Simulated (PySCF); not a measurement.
CH$_{3}$FMgO, singlet, at a GFN2-xTB geometry (such geometries of metal compounds can be far from the true shape).

The PySCF input:
```python
from pyscf import gto, scf, dft, solvent

mol = gto.Mole()
mol.atom = '''
    Mg   -0.31771583    0.00392861    0.94392687
    F    -1.62511690    0.94163933    0.34925840
    O     0.98498935   -0.59618416   -0.06234494
    C     1.14993013   -0.42743581   -1.42849944
    H     1.22140738    0.63061510   -1.71128956
    H     2.09574607   -0.92181122   -1.68510489
    H     0.34199294   -0.89661305   -2.00429747
'''
mol.basis = '6-31g'
mol.verbose = 3
mol.build()

mf = dft.RKS(mol)
mf.xc = 'pbe'
mf = mf.PCM()
mf.with_solvent.method = 'IEF-PCM'
mf.with_solvent.eps = 35.688
mf.with_solvent.r_probe = 0.5
mf.kernel()
```

What does this run give for the HOMO energy, total energy, nuclear repulsion energy, dipole moment, HOMO-LUMO gap?


```
Item                               Value
------------------------  --------------
HOMO energy                     -4.93 eV
total energy              -414.696075 Ha
nuclear repulsion energy     139.8619 Eh
dipole moment                     4.32 D
HOMO-LUMO gap                    2.66 eV
```

Roughly what does it cost on one core?

around 16 core-seconds (rough).
